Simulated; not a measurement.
# ClH4SbSi: structure from calculated spectroscopic constants

These gas-phase data were calculated for one isomer of ClH4SbSi at PBE0-D4/def2-SVP (harmonic, unscaled wavenumbers; equilibrium rotational constants with average atomic masses):

* rotational constants: 3.53, 2.303, 1.441 GHz
* all wavenumbers above 1500 cm⁻¹: 2256, 2242, 2217, 1942
* dipole moment: 2.50 D (PBE0/def2-TZVPD)

Candidates:

(1) `Cl[SiH2][SbH2]`, a singlet
(2) `[SiH3][SbH][Cl]`, a singlet

Problem. Assign the data to one candidate and say why.

Solution. Candidate (2). 3 modes lie between 2000 and 2380 cm⁻¹, one for each Si–H bond, while (1) has 2.

The same quantities for all candidates:

```tsv
	rotational constants (GHz)	wavenumbers above 1500 cm⁻¹	dipole (D)	E above the lowest, PBE0-D4/def2-SVP (kcal/mol)
(1)	9.434, 1.113, 1.019	2244, 2229, 1967, 1951	1.37	0.0
(2)	3.53, 2.303, 1.441	2256, 2242, 2217, 1942	2.50	7.6
```

Harmonic stretches to hydrogen usually lie a few per cent above observed fundamentals. Each candidate is one conformer. Atoms past krypton carry core potentials. Programs: an electronic-structure code.

Run times: 6 timed runs behind this (inputs of 7 atoms) took 6 to 60 s of wall time each (median 17 s), on 2 threads of Arm Neoverse V1. Launch command: `dft run input.yaml --threads 2 --pin off --max-ram 5220MiB --events-out events.jsonl --progress --plain --runs-dir runs`. The hosts were shared, and the program was a development build.
